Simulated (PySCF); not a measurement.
Computed properties of C₅H₇F, SMILES C#CC[C@@H](C)F

C₅H₇F, SMILES C#CC[C@@H](C)F. Geometry optimised at PBE0-D3(BJ)/def2-SVP. The structure was generated by enumeration; whether it is a known compound was not checked. The values are those of a single conformer. All values are computed for the isolated molecule unless a solvent is named; none is compared with measurement here.

**Structure.** All 33 harmonic modes at PBE0-D3(BJ)/def2-SVP (PySCF) are real, so it is a minimum. With heavy atoms numbered as in [CH:1]#[C:2][CH2:3][C@@H:4]([CH3:5])[F:6], the shortest bond between them is C1–C2 at 1.211 Å and the longest C3–C4 at 1.528 Å.

**Vibrations.** The strongest infrared lines (harmonic, unscaled, degenerate partners summed) lie at 3491 cm⁻¹ (73 km/mol, H 85 %, C 15 %), 693 cm⁻¹ (40 km/mol, H 78 %, C 22 %), 1416 cm⁻¹ (35 km/mol, H 64 %, C 36 %). The softest mode is at 88 cm⁻¹ and the zero-point energy is 66.6 kcal/mol.

**Electronic structure.** M06-2X/def2-TZVP (PySCF) places the frontier levels at -9.08 and 1.40 eV, a gap of 10.48 eV, and gives a dipole moment of 1.95 D and a mean polarisability of 57.1 bohr³. PBE/def2-TZVP (PySCF) at the same geometry gives -6.56 and -0.27 eV, so its gap is 4.19 eV narrower. An orbital gap is neither the optical nor the fundamental gap.

**Excitations.** TDA-ωB97X/def2-SVPD (PySCF) has S1 at 6.57 eV (189 nm, f = 0.000, dark); the most intense of the 10 singlets computed lies at 9.15 eV (f = 0.13). T1 (TDA) is at 5.45 eV, 1.12 eV under S1. TDA-PBE/def2-SVPD (PySCF) puts S1 at 6.26 eV. No vertical singlet excitation falls in the visible range (under 3.1 eV).

**NMR.** GIAO shifts at B3LYP/pcSseg-1 (PySCF) (non-relativistic, atoms alike by connectivity averaged): ¹³C from 22.7 to 91.3 ppm against TMS; ¹H from 1.7 to 4.7 ppm against TMS; ¹⁹F at -205.4 ppm against CFCl3.

**Solvation.** SMD-ωB97X/def2-SVP (PySCF) gives -2.0 kcal/mol in water, -4.7 kcal/mol in 1-octanol, -5.6 kcal/mol in 2-propanol (1 M in both phases, gas-phase geometry); of these solvents 2-propanol holds the molecule best.
